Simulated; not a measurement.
Basis sets compared for closo-1,5-C2B3 (C₂H₅B₃). Charge 0, multiplicity 1. Geometry PBE0-D4/def2-SVP. The program on 2 threads of Arm Neoverse N1 on a shared host; times are rough, and most runs start from earlier orbitals.

```tsv
atom	x (Å)	y (Å)	z (Å)
B1	0.9903	0.3663	-0.1353
B2	-0.6642	0.4956	0.6682
C3	0.3595	-0.6592	0.8462
C4	-0.3595	0.6592	-0.8462
B5	-0.3262	-0.8619	-0.5329
H6	2.1046	0.7785	-0.2877
H7	-1.4114	1.0533	1.4201
H8	0.7041	-1.2912	1.6575
H9	-0.7041	1.2912	-1.6575
H10	-0.6932	-1.8317	-1.1324
```

B3LYP takes the VWN-RPA correlation.

Binding counts from free atoms (B doublet, C triplet, H doublet) in the same basis, without a counterpoise term.

```json
{"level": "HF/6-31G", "functions": "55", "energy (Eh)": "-152.6021", "HOMO (eV)": "-11.48", "LUMO (eV)": "3.54", "binding per atom (eV)": "3.26", "wall time": "0.5 s"}
{"level": "HF/def2-TZVP", "functions": "185", "energy (Eh)": "-152.7348", "HOMO (eV)": "-11.44", "LUMO (eV)": "2.62", "binding per atom (eV)": "3.41", "wall time": "1.9 s"}
{"level": "PBE-D4/def2-SVP", "functions": "95", "energy (Eh)": "-153.4337", "HOMO (eV)": "-7.49", "LUMO (eV)": "-1.35", "binding per atom (eV)": "4.61", "wall time": "1.9 s"}
{"level": "PBE-D4/def2-TZVP (with forces)", "functions": "185", "energy (Eh)": "-153.5914", "HOMO (eV)": "-7.51", "LUMO (eV)": "-1.46", "binding per atom (eV)": "4.55", "wall time": "4.5 s"}
{"level": "r2SCAN-D4/def2-TZVP", "functions": "185", "energy (Eh)": "-153.7225", "HOMO (eV)": "-7.73", "LUMO (eV)": "-1.11", "binding per atom (eV)": "4.48", "wall time": "7.5 s"}
{"level": "B3LYP-D4/6-31G", "functions": "55", "energy (Eh)": "-153.7306", "HOMO (eV)": "-8.34", "LUMO (eV)": "-0.34", "binding per atom (eV)": "4.31", "wall time": "1.4 s"}
{"level": "B3LYP-D4/def2-TZVP", "functions": "185", "energy (Eh)": "-153.8386", "HOMO (eV)": "-8.46", "LUMO (eV)": "-0.70", "binding per atom (eV)": "4.40", "wall time": "4.7 s"}
{"level": "PBE0-D4/def2-SVP", "functions": "95", "energy (Eh)": "-153.4698", "HOMO (eV)": "-8.74", "LUMO (eV)": "-0.39", "binding per atom (eV)": "4.57", "wall time": "2.1 s"}
{"level": "PBE0-D4/def2-TZVP (with forces)", "functions": "185", "energy (Eh)": "-153.6244", "HOMO (eV)": "-8.72", "LUMO (eV)": "-0.50", "binding per atom (eV)": "4.50", "wall time": "7 s"}
```

Estimate the rows for PBE-D4/def2-TZVPD, r2SCAN-D4/def2-TZVPD, PBE0-D4/def2-TZVPD.


```json
{"level": "PBE-D4/def2-TZVPD", "functions": "230", "energy (Eh)": "-153.5919", "HOMO (eV)": "-7.52", "LUMO (eV)": "-1.47", "binding per atom (eV)": "4.55", "wall time": "6 s"}
{"level": "r2SCAN-D4/def2-TZVPD", "functions": "230", "energy (Eh)": "-153.7228", "HOMO (eV)": "-7.73", "LUMO (eV)": "-1.12", "binding per atom (eV)": "4.48", "wall time": "12 s"}
{"level": "PBE0-D4/def2-TZVPD", "functions": "230", "energy (Eh)": "-153.6248", "HOMO (eV)": "-8.72", "LUMO (eV)": "-0.54", "binding per atom (eV)": "4.50", "wall time": "7.5 s"}
```
